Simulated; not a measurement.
Reaction R1 → 4 P1 + 6 P2, each structure at its B3LYP-D3(BJ)/def2-TZVP stationary point, reached from a drawn start (curvature not checked).
P1: C atom, charge 0, multiplicity 3.
P2: F atom, charge 0, multiplicity 2.
R1: C4F6 (SMILES FC(F)=C(F)C(F)=C(F)F), charge 0, multiplicity 1.

P less R. No zero-point or thermal terms; singlets are restricted closed shells; open shells are unrestricted; no spin–orbit coupling. One arrangement of each flexible species, with no search for the lowest.

Correlated levels freeze the cores.

Run with an electronic-structure code (Gaussian orbitals). Each number belongs to the level named beside it.

Total energies in hartree:

```json
[
 {"structure": "P1", "PBE/def2-TZVPP": "-37.795970", "PBE0/def2-TZVPP": "-37.805373", "CCSD(T)/cc-pVDZ": "-37.760377"},
 {"structure": "P2", "PBE/def2-TZVPP": "-99.669123", "PBE0/def2-TZVPP": "-99.676173", "CCSD(T)/cc-pVDZ": "-99.527573"},
 {"structure": "R1", "PBE/def2-TZVPP": "-750.984952", "PBE0/def2-TZVPP": "-750.972733", "CCSD(T)/cc-pVDZ": "-749.709811"}
]
```

Work out the reaction energy at each level in kcal/mol (1 hartree = 627.50947 kcal/mol), and say how far PBE/def2-TZVPP lies from CCSD(T)/cc-pVDZ.


- PBE/def2-TZVPP: 6 × (-99.669123) + 4 × (-37.795970) − (-750.984952) = 1.786334 hartree = 1120.94 kcal/mol
- PBE0/def2-TZVPP: 6 × (-99.676173) + 4 × (-37.805373) − (-750.972733) = 1.694203 hartree = 1063.13 kcal/mol
- CCSD(T)/cc-pVDZ: 6 × (-99.527573) + 4 × (-37.760377) − (-749.709811) = 1.502865 hartree = 943.06 kcal/mol
PBE/def2-TZVPP less CCSD(T)/cc-pVDZ: 177.88 kcal/mol. CCSD(T)/cc-pVDZ is the level counted from, and no exact or measured value. Its double-zeta basis is far too small for a correlated atomisation energy and makes it much too low, so a large part of this difference comes from the basis and not from PBE.

The program is a quantum-chemistry and plane-wave code.
